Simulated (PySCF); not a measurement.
Job file and geometry (Å, from GFN2-xTB) of an NMR shielding run on SMILES C=C[CH2][GeH2][CH2][SiH3], C$_{4}$H$_{12}$GeSi, GIAO PBE0/pcSseg-1 NMR shielding, non-relativistic, gas phase (PySCF 2.14.0, density-fitted response routines); density fitting, a coarse starting grid and PySCF grid level 2 are the driver's defaults:

```
$ OMP_NUM_THREADS=1 python probes_run.py task.json out

{"job": {"kind": "nmr", "xc": "PBE0", "basis": "pcSseg-1"}, "charge": 0, "multiplicity": 1}
C      2.888421     0.727489    -0.353882
C      1.607040     0.649797    -0.667246
C      0.934126    -0.568205    -1.186655
Ge    -0.155335    -1.414219     0.250383
C     -1.299700    -0.094972     1.169423
Si    -2.522874     0.785699     0.015725
H      3.326148     1.627719     0.043422
H      3.554824    -0.108738    -0.491997
H      0.960992     1.506982    -0.518469
H      0.268502    -0.308600    -2.011740
H      1.667793    -1.286266    -1.553183
H     -0.990998    -2.530401    -0.336237
H      0.765998    -2.073881     1.253705
H     -0.652268     0.639575     1.648438
H     -1.845440    -0.598805     1.966228
H     -1.795434     1.532725    -1.016114
H     -3.394966    -0.200746    -0.625818
H     -3.325589     1.721164     0.809083
```

Question: Write the output of this run.

Answer: 
```
coarse grid: 64216 points
cycle   1  E = -2525.1910602239  dE = -4.162e-01  |g| = 9.385e-01  |ddm| = 3.762e+00
cycle   2  E = -2525.1531224944  dE =  3.794e-02  |g| = 9.826e-01  |ddm| = 1.066e+00
cycle   3  E = -2525.2769679008  dE = -1.238e-01  |g| = 8.949e-02  |ddm| = 6.878e-01
cycle   4  E = -2525.2784551011  dE = -1.487e-03  |g| = 2.858e-02  |ddm| = 1.022e-01
cycle   5  E = -2525.2786711572  dE = -2.161e-04  |g| = 6.374e-03  |ddm| = 3.101e-02
cycle   6  E = -2525.2786810003  dE = -9.843e-06  |g| = 1.352e-03  |ddm| = 7.297e-03
final grid: 134264 points
cycle   7  E = -2525.2786554272  dE =  1.352e-07  |g| = 1.682e-03  |ddm| = 3.796e-03
cycle   8  E = -2525.2786544639  dE =  9.633e-07  |g| = 2.593e-03  |ddm| = 3.567e-03
cycle   9  E = -2525.2786561478  dE = -1.684e-06  |g| = 2.663e-04  |ddm| = 2.145e-03
cycle  10  E = -2525.2786561667  dE = -1.895e-08  |g| = 5.855e-05  |ddm| = 2.771e-04
cycle  11  E = -2525.2786561673  dE = -5.430e-10  |g| = 3.336e-06  |ddm| = 4.043e-05
converged SCF energy = -2525.2786561673

GIAO shielding tensors (ppm)
atom      isotropic    diamagn.    paramagn.     s11        s22        s33       span
  0 C       67.611     252.948    -185.338    -44.241     89.932    157.142    201.382
  1 C       43.636     257.316    -213.679    -82.025     49.007    163.928    245.952
  2 C      164.472     251.154     -86.682    146.752    159.298    187.367     40.615
  3 Ge    1454.654    2756.604   -1301.950   1369.056   1443.520   1551.388    182.332
  4 C      201.350     255.778     -54.428    195.725    199.089    209.235     13.509
  5 Si     422.774     879.551    -456.777    395.561    404.528    468.234     72.673
  6 H       26.526      29.935      -3.409     23.193     25.298     31.087      7.894
  7 H       26.379      30.894      -4.515     22.643     25.372     31.123      8.480
  8 H       25.486      34.034      -8.548     22.588     23.803     30.068      7.481
  9 H       29.665      31.763      -2.099     25.886     27.752     35.355      9.469
 10 H       29.764      31.948      -2.184     25.426     27.799     36.067     10.641
 11 H       27.525      30.632      -3.106     21.260     22.293     39.022     17.763
 12 H       27.631      30.568      -2.937     20.965     22.647     39.281     18.316
 13 H       31.579      33.372      -1.793     26.034     29.352     39.351     13.317
 14 H       31.851      30.431       1.420     25.521     28.697     41.335     15.813
 15 H       27.697      29.981      -2.283     23.565     27.432     32.095      8.530
 16 H       27.770      29.101      -1.331     24.050     26.067     33.193      9.143
 17 H       27.478      28.400      -0.922     23.690     24.841     33.901     10.211
```

Relativistic effects, spin–orbit coupling among them, are left out; they matter for Ge and for the light atoms bonded to it.

Size and cost of the density-fitted run: 193 basis functions, 39 s wall time on 1 thread of an Arm Neoverse V1, shared host; peak memory 0.86 GiB.
